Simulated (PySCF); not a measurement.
Ionisation energy of Bh⁶⁴⁺ by level of theory

Bh⁶⁴⁺ [Kr] 4d7 (4F) → Bh⁶⁵⁺ [Kr] 4d6 (5D), as a difference of total energies. Calculation: PySCF 2.14, in an uncontracted even-tempered set (18 s from 10 bohr⁻², ratio 2.5; 14 p from 14 bohr⁻², ratio 2.5; 8 d from 14 bohr⁻², ratio 2.5; 4 f from 62 bohr⁻², ratio 2.7; 3 g from 93 bohr⁻², ratio 2.7); scalar relativity by spin-free X2C-1e. Correlated levels: outer shells: [Ar] 3d10 frozen; virtual orbitals above 40 to 60 times the deepest correlated orbital energy dropped. The calculations carry no spin-orbit coupling.

| method | ionisation energy (eV) |
| --- | --- |
| UHF | 4530.6 |
| LDA | 4532.5 |
| PBE | 4532.9 |
| PBE0 | 4532.9 |
| r2SCAN | 4532.7 |
| MP2 (outer shells) | 4530.8 |
| SCS-MP2 (outer shells) | 4531.0 |

Spin-orbit coupling is strong in these open shells (close to jj coupling). The scalar numbers leave it out and a first-order estimate fails, so it can dominate the gap to the real levels.

Breit and QED terms and the two-electron picture change are absent.

For comparison: 4486 ± 24 eV (theoretical estimate listed by NIST; NIST Atomic Spectra Database, ionization energies).
